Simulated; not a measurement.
Pa II, 90 electrons, occupied as [Rn] 5f2 7s2. All-electron calculation, scalar-relativistic Kohn-Sham, BLYP, spin-polarised, spherical densities, finite nucleus; open shells are filled with parallel spins first (spin-orbit coupling, left out, can overturn this in heavy ions); Fermi nuclear charge, rms radius 5.6995 fm. Program: a radial shooting solver on a logarithmic mesh with Libxc functionals.

Unscreened Slater integrals over Kohn-Sham orbitals (cm^-1). They are taken over the spin-up orbitals.

integral    value
F0(5f,5f)  130640
F2(5f,5f)   63471
F4(5f,5f)   40810
F6(5f,5f)   29718
F0(5f,7s)   65449
G3(5f,7s)  5603.9
F0(5f,6p)  115020
F2(5f,6p)   54072
G2(5f,6p)   40509
G4(5f,6p)   29102
F0(5f,6s)  129980
G3(5f,6s)   44253
F0(7s,7s)   52758
F0(7s,6p)   64116
G1(7s,6p)  6624.8
F0(7s,6s)   65690
G0(7s,6s)  2846.3
F0(6p,6p)  107000
F2(6p,6p)   58502
F0(6p,6s)  116720
G1(6p,6s)   72936
F0(6s,6s)  131040

Derived for the open shells (J is the average intra-shell exchange parameter used in DFT+U). 5f: F4/F2 = 0.643, F6/F2 = 0.468, J = (286 F2 + 195 F4 + 250 F6)/6435 = 5212 cm^-1.

Time and hardware: the run behind this took 0.44 s (wall time) on one thread (processor not recorded).
